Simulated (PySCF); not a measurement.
**Mayer bond orders and bond lengths**

Compound: C3H6ClFO3S.
SMILES with atom numbers: `[CH3:1][O:2][CH2:3][C@H:4]([F:5])[S:6](=[O:7])(=[O:8])[Cl:9]` (hydrogens: H10, H11, H12 on C1; H13, H14 on C3; H15 on C4)

Cartesian coordinates in Å at the GFN2-xTB level; atoms count from 1:
```xyz
15
C3H6ClFO3S angstrom
C      1.805   -0.150    0.795
O      1.606   -0.041   -0.605
C      0.469    0.658   -0.997
C     -0.795   -0.198   -1.005
F     -1.768    0.397   -1.732
S     -1.478   -0.318    0.708
O     -1.069   -1.548    1.306
O     -1.233    0.899    1.408
Cl    -3.468   -0.455    0.398
H      1.076   -0.815    1.261
H      2.805   -0.562    0.914
H      1.754    0.833    1.274
H      0.282    1.535   -0.360
H      0.649    0.992   -2.026
H     -0.639   -1.218   -1.362
```

Bond orders from the PBE0/pcSseg-1 density (PySCF). One conformer (not necessarily the lowest) at the GFN2-xTB geometry, without solvent, vibrations or thermal averaging.

Task: How far do the computed orders between heavy atoms stray from the drawn ones?

Result: The largest departure is 0.261, at S6–O7 (drawn double, 1.739). Drawn single, order below 0.88: C4–S6 (0.757).

Task: Set the Mayer orders of the bonds beside their lengths.

Result: 
```csv
bond,drawn as,length (Å),Mayer order
C1–O2,single,1.418,0.894
O2–C3,single,1.391,0.968
C3–C4,single,1.527,0.980
C4–F5,single,1.353,0.916
C4–S6,single,1.848,0.757
S6–O7,double,1.427,1.739
S6–O8,double,1.425,1.755
S6–Cl9,single,2.019,0.885
C1–H10,single,1.091,0.938
C1–H11,single,1.088,0.973
C1–H12,single,1.094,0.959
C3–H13,single,1.100,0.918
C3–H14,single,1.097,0.938
C4–H15,single,1.092,0.912
```

By pair of heavy elements: C–O: lowest C1–O2 (0.894, 1.418 Å), highest O2–C3 (0.968, 1.391 Å). O–S: all 2 within 0.02 of one another (1.739 to 1.755).

Task: Sum the orders of all bonds at each heavy atom with more than one neighbour and set the sums beside the valence in the SMILES.

Result: C1 3.764 (drawn 4), O2 1.862 (drawn 2), C3 3.804 (drawn 4), C4 3.565 (drawn 4), S6 5.136 (drawn 6). Orders between atoms that aren't bonded are not in these sums.

Mayer orders depend on the basis set.

The PBE0/pcSseg-1 NMR shielding run behind this (15 atoms in its input) took 30 s of wall time on one thread of Arm Neoverse V2, with a peak memory of 0.87 GiB. The host was shared with other jobs, which can slow a run.
